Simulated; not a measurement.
Consider the formal exchange of groups at a C–Ga bond: `[CH3][Ga]([F])[SiH3]` + `c1c[nH]cn1` → `Cc1ncc[nH]1` + `[F][GaH][SiH3]`.

Gas-phase electronic energies from the program, PBE0-D4/def2-TZVP geometries. CCSD(T)/CBS is the MP2 limit (def2-TZVPP, def2-QZVPP) plus CCSD(T) − MP2 in def2-TZVPP, frozen cores. This one scheme is used for every species. DFT in def2-TZVPP. B3LYP here is the variant with VWN-RPA as its local correlation; programs differ in this. For Ga outer-core shells are correlated without core-valence functions, which leaves a few kJ/mol of doubt a bond. Scalar relativity is left out up to krypton.

`[CH3][Ga]([F])[SiH3]`:

```xyz
10

C     0.231   -0.865   -1.800
Ga   -0.606   -0.080   -0.213
F    -2.376   -0.059   -0.307
Si    0.242    0.862    1.835
H    -0.485   -1.498   -2.325
H     1.115   -1.450   -1.538
H     0.548   -0.067   -2.477
H    -0.813    1.583    2.592
H     0.787   -0.229    2.691
H     1.358    1.804    1.543
```

`c1c[nH]cn1`:

Cartesian coordinates in Å:
```
C -0.986 0.565 -0.473
C -0.238 -0.525 -0.816
N 0.730 -0.609 0.148
C 0.528 0.413 1.014
N -0.500 1.141 0.668
H -1.847 0.965 -0.986
H -0.303 -1.225 -1.631
H 1.456 -1.302 0.201
H 1.160 0.577 1.875
```

`Cc1ncc[nH]1`:

Z-matrix (Å, degrees):
```
C
C 1 1.483
H 1 1.094 2 111.8
H 1 1.094 2 111.8 3 -121.0
H 1 1.088 2 108.5 3 119.5
N 2 1.310 1 125.9 3 -120.7
N 2 1.359 1 123.4 3 59.4
C 6 1.369 2 106.0 1 -179.9
C 7 1.371 2 107.9 1 179.9
H 7 1.005 2 126.2 1 -0.1
H 8 1.079 6 121.6 2 -180.0
H 9 1.077 7 122.4 2 180.0
```

`[F][GaH][SiH3]`:

Cartesian coordinates in Å:
```
F 0.485 2.496 0.138
Ga -0.604 1.166 -0.267
Si 0.365 -0.993 0.164
H -1.978 1.672 -0.819
H 0.646 -1.127 1.619
H -0.554 -2.087 -0.248
H 1.641 -1.127 -0.587
```

```tsv
level	ΔE (kJ/mol)
PBE0-D4	18.0
B3LYP-D4	18.8
r2SCANh-D4	19.8
PBE-QIDH	19.8
PBE	21.4
MP2/def2-SVP	13.7
HF/def2-TZVPP	11.6
MP2/def2-QZVPP	26.0
```

Problem. What does CCSD(T)/CBS give? (Estimate.)

Solution. Computed: +24.9 kJ/mol. The listed levels differ from it by -6.9, -6.1, -5.1, -5.1, -3.5, -11.2, -13.3, 1.1 kJ/mol.

Largest T1 diagnostic among the species: 0.014.

In def2-TZVPP, CCSD(T) changes the Hartree–Fock value by +11.0 kJ/mol (the triples alone add +1.0 kJ/mol) and MP2 changes it by +13.4 kJ/mol. Leaving LDA and LC-ωPBE aside and taking each functional with its dispersion term where it has one, the values, not all of them listed here, spread over 11.7 kJ/mol, from B97M-V to B2PLYP. LDA lies −7.2 kJ/mol from PBE without D4.

CCSD(T)/CBS has its own doubt, a few kJ/mol and more with outer-core shells, so smaller differences from it don't rank the levels.

Wall-clock times of runs on species here (7 to 12 atoms): LC-wPBE/def2-TZVPP single point (3 runs), 1.8 to 3 s each; B3LYP-D4/def2-TZVPP single point (4 runs), 2 to 5.5 s each; r2SCANh-D4/def2-TZVPP single point (4 runs), 2.7 to 6.5 s each; PBE0-D4/def2-TZVP relaxation (4 runs), 12 to 23 s each; MP2/def2-QZVPP single point (3 runs), 8.5 to 33 s each; PBE0-D4/def2-TZVP vibrational analysis (4 runs), 50 s to 3.1 min each. They ran on 4 threads of Arm Neoverse V1 or Intel Xeon Platinum 8259CL (where recorded). Some hosts were shared, and the program was a development build.
